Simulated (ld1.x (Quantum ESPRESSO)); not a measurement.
**Ac: TM pseudisation with LDA (PZ), scalar-relativistic reference atom.**

ld1.x (Quantum ESPRESSO) 7.5 input, shortened:

```
&input
   title='Ac', zed=89., rel=1, dft='PZ', iswitch=3,
   config='[Rn] 5f0 6d0 7s0 7p0'
 /
 &inputp
   pseudotype=2, tm=.true., lloc=2,
   nlcc=.true., new_core_ps=.true., rcore=1.35
 /
4
6S  1  0   2.00   0.00  1.85  1.85  0.0
6P  2  1   6.00   0.00  1.80  1.80  0.0
5F  4  3   0.00   0.00  2.10  2.10  0.0
6D  3  2   0.00   0.00  4.00  4.00  0.0
 &test
   configts(1)='5f0 6s2 6p6 6d0 7s0 7p0'
 /
```

Task: Does the generator finish with these settings?

Result: Yes, a potential is produced.

Task: Estimate the cutoffs (Ry, on a coarse ladder) from which the occupation-weighted sum of valence levels, in a spherical-Bessel basis at the reference potential, stays within 10 and 1 mRy of its value at 400 Ry.

Result: 45 Ry and 80 Ry.

Task: What does a ghost test show?

Result: No extra level below or beside the all-electron valence levels (s, p, f, d tested).

Task: Which valence shell sets the plane-wave cutoff?

Result: 6s: its level needs 70 Ry to come within 1 mRy, against 40 Ry for 6p.

Its largest configuration-test error is +2537 meV (5f0 6s2 6p5 6d1 7s2 7p0), which is poor. 1 of 9 tests not solved or not reliable. Not counted: 5f1 6s2 6p6 6d0 7s2 7p0 (all-electron atom not converged, printed error +482 eV).

The run behind this took 6.2 s (wall time) on one thread (processor not recorded).
